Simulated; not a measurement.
Starting geometry of a relaxation: MoO3, start shape: trigonal planar.

```xyz
4

Mo     0.0000     0.0000     0.0000
O      1.9645     0.0000     0.0000
O     -0.9823     1.7013     0.0000
O     -0.9823    -1.7013     0.0000
```
Charge 0, spin multiplicity 1.

Question: Describe the outcome of relaxing it with PBE-D3(BJ)/def2-TZVP with def2 ECPs, restricted.

Answer: After 10 energy evaluations the energy has fallen by 81.1 kcal/mol and the intended bonds are there, in a shape that is pyramidal, angles summing to 327°. The end point (C3v): minimum.

Final distances Mo1–O2 1.717 Å, Mo1–O3 1.717 Å, Mo1–O4 1.717 Å; angles at Mo1 109, 109, 109°.

The run left the plane of its flat start without a push: numerical noise or an electronic solution of lower symmetry broke it. Bonds are judged by distance (1.2 times the sum of covalent radii, 1.32 for bridging hydrogen, 1.5 where pieces are held stiffly; atoms across a flat four-ring of two O, N, S or halogen bridges, and doubly bridged s-block atoms, are not joined).
